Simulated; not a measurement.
Results of a calculation; reference values are marked as such.
Mg, configuration [He] 2s2 2p5.75 3s2 3p0.25 (fractional occupations, a model configuration).

Code: a radial shooting solver on a logarithmic mesh with Libxc functionals. Model: scalar-relativistic Kohn-Sham, BLYP, spin-polarised, spherical densities, finite nucleus; open shells are filled with parallel spins first; Fermi nuclear charge, rms radius 3.057 fm.

Energy parts (eV):
| part | energy |
|---|---|
| total | -5441.889 |
| kinetic | 5448.916 |
| electron-nucleus | -13012.483 |
| Hartree | 2565.709 |
| exchange-correlation | -444.031 |

Orbitals (lengths in bohr, moments of r in powers of bohr; r(max) is where P^2 peaks; r(90%) holds 90 % of the orbital's charge):
orbital	occ.	eigenvalue (eV)	r(90%)	r(max)	<r>
1s up	1	-1266.513	0.234	0.08506	0.1306
1s down	1	-1266.213	0.234	0.08506	0.1306
2s up	1	-83.9583	1.10	0.5441	0.6919
2s down	1	-83.3498	1.10	0.5446	0.6932
2p up	3	-50.9889	1.16	0.4736	0.6779
2p down	2.75	-50.3476	1.16	0.4745	0.6803
3s up	1	-5.3504	4.61	2.399	2.978
3s down	1	-5.1982	4.64	2.397	2.988
3p up	0.25	-1.6212	6.96	3.249	4.317

The highest occupied level is 3p up at -1.621 eV. The electron density at the nucleus is 1166 e/bohr^3 (large components only). The density falls to 0.001 e/bohr^3 at r = 4.55 bohr. Summed over all electrons, <r^2> = 31.21 bohr^2, which gives a Langevin (diamagnetic) susceptibility term of -24.7 x 10^-6 cm^3/mol.

Empty levels of this run are not shown, since the potential may be unsettled where no density lies.

The calculation behind this took 0.2 s (wall time) on one thread (processor not recorded).
